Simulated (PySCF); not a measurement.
A side-by-side comparison of computed properties.

First species: C4H3F2NSe.
Cartesian coordinates in Å at the PBE0-D3(BJ)/def2-SVP level; atoms count from 1:
```
atom  x, y, z in Å
C1    -1.732    0.061   -0.100
C2    -0.271    0.362   -0.095
N3     0.162    1.567   -0.363
Se4    1.974    1.630   -0.299
C5     1.989   -0.181    0.137
F6     3.077   -0.883    0.355
C7     0.708   -0.644    0.193
F8     0.376   -1.894    0.487
H9    -2.029   -0.463    0.821
H10   -2.298    0.996   -0.189
H11   -1.990   -0.594   -0.948
```

Second species: C₃H₅ClO.
InChI=1S/C3H5ClO/c1-3(4)5-2/h1H2,2H3

Levels: wB97X-D/def2-SVPD for dipole moment, HOMO energy, LUMO energy, HOMO–LUMO gap, static isotropic polarisability and electronic spatial extent ⟨r²⟩ about the centre of nuclear charge; TDDFT wB97X-D/def2-SVPD for lowest singlet excitation; PBE0-D3(BJ)/def2-SVP for rotational constant A and rotational constant C. Geometries: PBE0-D3(BJ)/def2-SVP. Each structure is a single optimised conformer of the isolated species, non-relativistic unless stated. Electronic properties by PySCF.

The conformers computed, where there is a choice (atom-mapped SMILES and torsion angles):
- `[CH2:1]=[C:2]([Cl:3])[O:4][CH3:5]`: C1–C2–O4–C5 133°

Values for the first species:

- Dipole moment: 0.39 D
- HOMO energy: -9.09 eV
- LUMO energy: 0.44 eV
- HOMO–LUMO gap: 9.53 eV
- Lowest singlet excitation: 4.73 eV
- Static isotropic polarisability: 78.4 au
- Electronic spatial extent ⟨r²⟩ about the centre of nuclear charge: 1238 bohr²
- Rotational constant A: 2.041 GHz
- Rotational constant C: 0.814 GHz

Estimate the same properties for the second species, and the change in each.

```
                                                         property       first     second  second less first
                                                    dipole moment      0.39 D     1.45 D            +1.06 D
                                                      HOMO energy    -9.09 eV   -8.95 eV           +0.14 eV
                                                      LUMO energy     0.44 eV    1.78 eV           +1.34 eV
                                                    HOMO–LUMO gap     9.53 eV   10.73 eV           +1.20 eV
                                        lowest singlet excitation     4.73 eV    6.43 eV           +1.70 eV
                                  static isotropic polarisability     78.4 au    57.4 au           -21.0 au
electronic spatial extent ⟨r²⟩ about the centre of nuclear charge  1238 bohr²  537 bohr²         -701 bohr²
                                            rotational constant A   2.041 GHz  5.354 GHz         +3.313 GHz
                                            rotational constant C   0.814 GHz  2.305 GHz         +1.491 GHz
```

On the first: S1 lies 4.80 eV below the HOMO–LUMO gap; its leading configuration is HOMO→LUMO+1, weight 0.90. No computed singlet falls in the visible range (750 to 380 nm, 1.65 to 3.26 eV); S1 lies 1.47 eV above its blue end. The calculation is non-relativistic and has no spin–orbit coupling, an omission that weighs most on selenium.

On the second: S1 lies 4.30 eV below the HOMO–LUMO gap; its leading configuration is HOMO→LUMO, weight 0.32, beside HOMO→LUMO+1, weight 0.28. The 10 singlets span 6.43 to 8.58 eV, and their oscillator strengths add up to 0.47.

Wall times with 10 to 11 atoms in the input: TDDFT wB97X-D/def2-SVPD (2 runs), 52 s to 2.1 min each; PBE0-D3(BJ)/def2-SVP geometry optimisation (2 runs), 48 s to 2.7 min each. They ran on one thread (processor not recorded). The times give a sense of scale, and aren't a controlled comparison.
